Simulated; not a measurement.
The numbers below are computed, except where a source is named.
Rn XI, configuration [Xe] 4f14 5d(3/2: 4, 5/2: 4) (the NIST ground configuration).

Code: a radial shooting solver on a logarithmic mesh with Libxc functionals. Model: Dirac Kohn-Sham, BLYP, spin-unpolarised, spherical densities, finite nucleus; Fermi nuclear charge, rms radius 5.6915 fm.

Energy parts (Ry):
total: -47171.8687
kinetic: 55887.5318
electron-nucleus: -119316.7816
Hartree: 17097.5939
exchange-correlation: -840.2128

Orbitals (lengths in bohr, moments of r in powers of bohr; <r^-3> diverges for s and p1/2):
1s1/2: occ. 2; eigenvalue (Ry) -7241.076; <1/r> 109.2
2s1/2: occ. 2; eigenvalue (Ry) -1326.724; <1/r> 27.24
2p1/2: occ. 2; eigenvalue (Ry) -1277.701; <1/r> 27.21
2p3/2: occ. 4; eigenvalue (Ry) -1075.482; <1/r> 21.08; <r^-3> 27710
3s1/2: occ. 2; eigenvalue (Ry) -333.8139; <1/r> 9.969
3p1/2: occ. 2; eigenvalue (Ry) -311.3993; <1/r> 9.884
3p3/2: occ. 4; eigenvalue (Ry) -265.6570; <1/r> 8.275; <r^-3> 6677
3d3/2: occ. 4; eigenvalue (Ry) -228.9863; <1/r> 8.177; <r^-3> 1179
3d5/2: occ. 6; eigenvalue (Ry) -219.4062; <1/r> 7.831; <r^-3> 941.0
4s1/2: occ. 2; eigenvalue (Ry) -88.04928; <1/r> 4.255
4p1/2: occ. 2; eigenvalue (Ry) -78.13598; <1/r> 4.148
4p3/2: occ. 4; eigenvalue (Ry) -66.62149; <1/r> 3.593; <r^-3> 1693
4d3/2: occ. 4; eigenvalue (Ry) -50.50606; <1/r> 3.404; <r^-3> 275.4
4d5/2: occ. 6; eigenvalue (Ry) -48.35812; <1/r> 3.283; <r^-3> 214.4
4f5/2: occ. 6; eigenvalue (Ry) -27.31378; <1/r> 2.983; <r^-3> 49.94
4f7/2: occ. 8; eigenvalue (Ry) -26.79283; <1/r> 2.937; <r^-3> 47.12
5s1/2: occ. 2; eigenvalue (Ry) -25.62231; <1/r> 1.845
5p1/2: occ. 2; eigenvalue (Ry) -21.97049; <1/r> 1.736
5p3/2: occ. 4; eigenvalue (Ry) -19.45006; <1/r> 1.541; <r^-3> 370.8
5d3/2: occ. 4; eigenvalue (Ry) -14.04557; <1/r> 1.331; <r^-3> 49.12
5d5/2: occ. 4; eigenvalue (Ry) -13.66709; <1/r> 1.292; <r^-3> 38.11

The highest occupied level is 5d5/2 at -185.95 eV. For comparison, the ionisation energy in NIST's Atomic Spectra Database is 195 eV (theoretical). In exact Kohn-Sham theory the highest level is minus the ionisation energy, but local and semilocal functionals leave it too shallow, through self-interaction and a potential that decays too fast; potentials with the right tail come closer. The density falls to 0.001 e/bohr^3 at r = 2.33 bohr.

Beside tabulated values, note that spin-unpolarised runs miss the spin-polarisation part of the exchange energy of open shells.

Time and hardware: the run behind this took 0.11 s (wall time) on one thread (processor not recorded).
